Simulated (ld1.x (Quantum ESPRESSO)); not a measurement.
# How hard is this C (Z = 6) TM potential?

carbon (C), norm-conserving Troullier–Martins (Kleinman–Bylander form), made with ld1.x (Quantum ESPRESSO) 7.5 (LDA (PZ), non-relativistic). Core [He], reference 2s2 2p2. Waves: 2s (bound): rc 1.05 bohr; 2p (bound): rc 3.15 bohr; 3d channel at 0.4 Ry: rc 3.10 bohr. Local part: all-electron potential smoothed inside 1.30 bohr (lloc = -1). Core correction: none.

The pseudo-atom Hamiltonian at the reference potential is diagonalised in spherical Bessel functions j_l(qr) that vanish at 20 bohr, with q² up to the cutoff. All-electron valence levels (Ry): 2s -1.0019, 2p -0.3986.

Problem. How do the lowest levels (Ry) of each channel move with the cutoff, and are there ghosts?

Solution.

| cutoff (Ry) | s #1 | p #1 | p #2 | d #1 | d #2 | f #1 | Σ f·Δε (mRy) |
| --- | --- | --- | --- | --- | --- | --- | --- |
| 8 | -0.9126 | -0.3224 | 0.0370 | 0.0740 | 0.1744 | 0.1177 | 331.1 |
| 12 | -0.9306 | -0.3890 | 0.0352 | 0.0740 | 0.1744 | 0.1177 | 161.9 |
| 18 | -0.9638 | -0.3984 | 0.0350 | 0.0740 | 0.1744 | 0.1177 | 76.6 |
| 21 | -0.9751 | -0.3985 | 0.0350 | 0.0740 | 0.1744 | 0.1177 | 53.9 |
| 30 | -0.9932 | -0.3986 | 0.0350 | 0.0740 | 0.1744 | 0.1177 | 17.6 |
| 40 | -0.9998 | -0.3986 | 0.0350 | 0.0740 | 0.1744 | 0.1177 | 4.3 |
| 50 | -1.0004 | -0.3986 | 0.0350 | 0.0740 | 0.1744 | 0.1177 | 3.2 |
| 60 | -1.0004 | -0.3986 | 0.0350 | 0.0740 | 0.1744 | 0.1177 | 3.1 |
| 70 | -1.0008 | -0.3986 | 0.0350 | 0.0740 | 0.1744 | 0.1177 | 2.4 |
| 90 | -1.0015 | -0.3986 | 0.0350 | 0.0740 | 0.1744 | 0.1177 | 0.8 |
| 110 | -1.0019 | -0.3986 | 0.0350 | 0.0740 | 0.1744 | 0.1177 | 0.2 |
| 400 | -1.0019 | -0.3986 | 0.0350 | 0.0740 | 0.1744 | 0.1177 | 0.0 |

Result: no extra level below or beside the all-electron valence levels (s, p, d, f tested); 10 mRy is reached at 35 Ry and 1 mRy at 90 Ry.

Its largest configuration-test error is +2637 meV.

Cost: the calculation behind this took 1.5 s of wall time on one thread (processor not recorded).
